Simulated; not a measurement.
Gas-phase electronic energies from the program, PBE0-D4/def2-TZVP geometries. CCSD(T)/CBS adds triple-zeta CCSD(T) − MP2 to the extrapolated MP2 energy (def2 sets, frozen cores). This one scheme is used for every species. Functionals use def2-TZVPP. B3LYP here is the variant with VWN-RPA as its local correlation; programs differ in this. One conformer a species, not always the lowest.

Consider the cleavage of the Si–B bond: `CB[SiH2]C` + `N[PH][AlH2]` → `C[SiH2]N[PH][AlH2]` + `BC`.

| level | ΔE (kJ/mol) | difference from CCSD(T)/CBS |
| --- | --- | --- |
| B3LYP-D4 | -80.0 | -0.1 |
| ωB97X-V | -76.4 | 3.5 |
| B2PLYP | -80.9 | -1.0 |
| MP2/def2-TZVPP | -89.1 | -9.2 |
| SCS-MP2/def2-TZVPP | -88.9 | -9.0 |
| CCSD/def2-TZVPP | -80.1 | -0.2 |
| CCSD(T)/def2-TZVPP | -79.6 | 0.3 |
| SCS-MP2/def2-QZVPP | -89.4 | -9.5 |
| HF/CBS(def2) | -91.4 | -11.5 |
| MP2/CBS(def2) | -89.5 | -9.6 |
| CCSD(T)/CBS | -79.9 | 0 |

Largest T1 diagnostic among the species: 0.013.

From PBE to PBE0 (25 % exact exchange), in def2-TZVPP and without D4, ΔE moves by −6.5 kJ/mol. The D4 term adds −5.7 kJ/mol with B3LYP and −3.2 kJ/mol with PBE0; it sums over pairs of atoms, weighted by their polarisabilities, and B3LYP, whose exchange is more repulsive, gets the larger term.

CCSD(T)/CBS has its own doubt, a few kJ/mol and more with outer-core shells, so smaller differences from it don't rank the levels.

Wall-clock times of runs on species here (7 to 14 atoms): PBE0-D4/def2-TZVPP single point (4 runs), 1.3 to 5.5 s each; PBE0-D4/def2-TZVP vibrational analysis (3 runs), 38 s to 4.6 min each. They ran on 2 to 4 threads of Arm Neoverse V1 or Arm Neoverse V2 (where recorded). Some hosts were shared, and the program was a development build.
